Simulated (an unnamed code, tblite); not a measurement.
Complexes of Os with 6 d electrons: gap (eV) at several levels, gas phase, relaxed structures; the unnamed code, xTB through tblite. Core potentials for Os in the def2 sets, no spin–orbit coupling. Singlets are spin-restricted. Names give formal oxidation states. The structures are stationary points that may keep the symmetry of their start. Remarks come from the PBE and PBE0 runs and from stability tests at other levels; not every state was tested.

```
                                species    state            geometry  GFN1-xTB  GFN2-xTB  PBE-D4/def2-TZVP  r2SCAN-D4/def2-TZVP  PBE0-D4/def2-SVP  PBE0-D4/def2-TZVP                        remarks
               cis-OsH2(PH3)4 (P4OsH14)  singlet     PBE-D4/def2-SVP      4.00      2.80              4.24                 4.83              6.26               6.16              no other spin run
            OsCpCl(PF3)2 (C5H5ClF6OsP2)  singlet     PBE-D4/def2-SVP      2.55      1.85              2.92                 3.31              5.04               5.07                              –
              OsCp(CO)2(CN) (C8H5NO2Os)  singlet     PBE-D4/def2-SVP      3.25      2.63              3.72                 4.08              5.80               5.79                              –
       [OsCp(CO)2(PF3)]+ (C7H5F3O2OsP⁺)  singlet     PBE-D4/def2-SVP      3.63      2.98              4.59                 4.99              6.66               6.67                              –
OsCO octafluoroporphyrin (C21H4F8N4OOs)  singlet  r2SCAN-D4/def2-SVP      1.75      0.88              1.79                 2.04              3.45               3.40  restricted SCF unstable in HF
```

The unnamed code was a development build.
